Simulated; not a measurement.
All-electron atom: Rn in [Rn]. All-electron calculation, Dirac Kohn-Sham, Slater X-alpha with alpha = 0.717, spin-unpolarised, spherical densities, finite nucleus; Fermi nuclear charge, rms radius 5.6915 fm. Program: a radial shooting solver on a logarithmic mesh with Libxc functionals.

Unscreened Slater integrals over Kohn-Sham orbitals (hartree). Large and small components are both included.

\begin{tabular}{lr}
integral & value \\ \hline
F0(6p3/2,6p3/2) & 0.34833 \\
F2(6p3/2,6p3/2) & 0.18525 \\
F0(6p3/2,6p1/2) & 0.37336 \\
G2(6p3/2,6p1/2) & 0.19024 \\
F0(6p3/2,6s1/2) & 0.39765 \\
G1(6p3/2,6s1/2) & 0.22494 \\
F0(6p3/2,5d5/2) & 0.43748 \\
F2(6p3/2,5d5/2) & 0.12840 \\
G1(6p3/2,5d5/2) & 0.040373 \\
G3(6p3/2,5d5/2) & 0.036419 \\
F0(6p1/2,6p1/2) & 0.40608 \\
F0(6p1/2,6s1/2) & 0.43944 \\
G1(6p1/2,6s1/2) & 0.29209 \\
F0(6p1/2,5d5/2) & 0.49892 \\
G3(6p1/2,5d5/2) & 0.060698 \\
F0(6s1/2,6s1/2) & 0.48428 \\
F0(6s1/2,5d5/2) & 0.57422 \\
G2(6s1/2,5d5/2) & 0.11182 \\
F0(5d5/2,5d5/2) & 0.82643 \\
F2(5d5/2,5d5/2) & 0.43537 \\
F4(5d5/2,5d5/2) & 0.29350 \\
\end{tabular}

Timing: the run behind this took 0.21 s on one thread (processor not recorded).
